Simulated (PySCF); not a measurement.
C2H3S (SMILES [CH]1CS1), doublet, at a GFN2-xTB geometry. Base run: PySCF with PBE0/def2-SVP.

Input for PySCF:
```python
from pyscf import gto, scf, dft, solvent

mol = gto.M(
    atom='''
C     0.052941   -0.723578   -0.775682
S    -0.048996   -0.074574    0.808611
C    -0.035316    0.729533   -0.834819
H     0.835951   -1.371669   -1.116288
H     0.827210    1.351631   -1.060041
H    -0.984976    1.177494   -1.098431
''',
    basis='def2-svp',
    charge=0,
    spin=1,
    verbose=4,
)

mf = dft.UKS(mol)
mf.xc = 'pbe0'
mf.kernel()
```

Each row names what was changed in the base input (with any setting that the change needs).

```
change                                                  ΔE vs base (kJ/mol)  dipole (D)
------------------------------------------------------  -------------------  ----------
base                                                                   0.00        1.36
model = IEF-PCM; solvent = 2-propanol; vdw_scale = 1.1               -10.70        1.88
model = SS(V)PE; solvent = 2-propanol                                 -8.03        1.79
model = IEF-PCM; solvent = tetrahydrofuran                            -7.02        1.74
model = IEF-PCM; solvent = 2-propanol                                 -8.11        1.80
model = ddCOSMO; solvent = 2-propanol                                 -5.71        1.72
model = IEF-PCM; solvent = dichloromethane                            -7.31        1.75
model = IEF-PCM; solvent = n-hexane                                   -3.05        1.52
model = C-PCM; solvent = 2-propanol                                   -8.33        1.81
model = COSMO; solvent = 2-propanol                                   -8.08        1.79
model = IEF-PCM; solvent = methanol                                   -8.41        1.81
model = IEF-PCM; solvent = 2-propanol; vdw_scale = 1.0               -14.04        1.95
```

The base is the gas phase, so ΔE is the electrostatic part of solvation at a fixed geometry, without cavity and dispersion terms.

Open shells are given as the SCF converged; they aren't shown to be the lowest states, and a large step between rows can be another state.
